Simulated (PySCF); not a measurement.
A species of formula C4H7BO has this rotational fingerprint, computed with PBE0-D3(BJ)/def2-SVP geometry optimisation, gas phase in PySCF:

| Quantity | Value |
| --- | --- |
| Rotational constants | A = 20843, B = 1303, C = 1246 MHz |
| Dipole components | \|μa\| = 0.39 D, \|μb\| = 1.88 D, \|μc\| = 0.04 D |
| Inertial defect | -6.35 u·Å² |
| κ | -0.99 |

**Question.** Which candidate fits, each taken in the one conformer that was computed?
A. `[BH2:1][C:2](=[CH2:3])[O:4][CH:5]=[CH2:6]` with B1–C2–O4–C5 26°, C2–O4–C5–C6 -171°
B. `[BH2:1][CH2:2][O:3][CH:4]1[CH:5]=[CH:6]1` with H–B1–C2–O3 0° and 180°, B1–C2–O3–C4 180°, C2–O3–C4–C5 91°
C. `[CH:1]#[C:2][B:3]([CH3:4])[O:5][CH3:6]` with C2–B3–O5–C6 0°
D. `[CH:1]#[C:2][BH:3][CH2:4][O:5][CH3:6]` with C2–B3–C4–O5 178°, B3–C4–O5–C6 179°

**Answer.** D. It is C#CBCOC, a near-prolate asymmetric top. The candidates at the same level (rigid rotor, commonest isotopes):

```csv
SMILES,A (MHz),B (MHz),C (MHz),μa (D),μb (D),μc (D),Δ (u·Å²),point group,rotor
C#CB(C)OC,3960,3215,1815,0.30,1.37,0.02,-6.33,–,asymmetric top
BCOC1C=C1,13644,1922,1838,1.06,1.29,0.45,-25.03,C1,near-prolate asymmetric top
BC(=C)OC=C,8821,2243,1811,0.63,0.01,0.36,-3.61,C1,asymmetric top
C#CBCOC,20843,1303,1246,0.39,1.88,0.04,-6.35,near Cs,near-prolate asymmetric top
```

`BCOC1C=C1` has C 48 % too high; `BC(=C)OC=C` has B 72 % too high; `C#CB(C)OC` has B 147 % too high. No structure here is proved a minimum.

Cost: 4 timed runs behind this (PBE0-D3(BJ)/def2-SVP geometry optimisation; inputs of 13 atoms) needed 25 to 43 s of wall time each, on one thread of various Arm Neoverse processors. The hosts were shared with other jobs, which can slow a run.
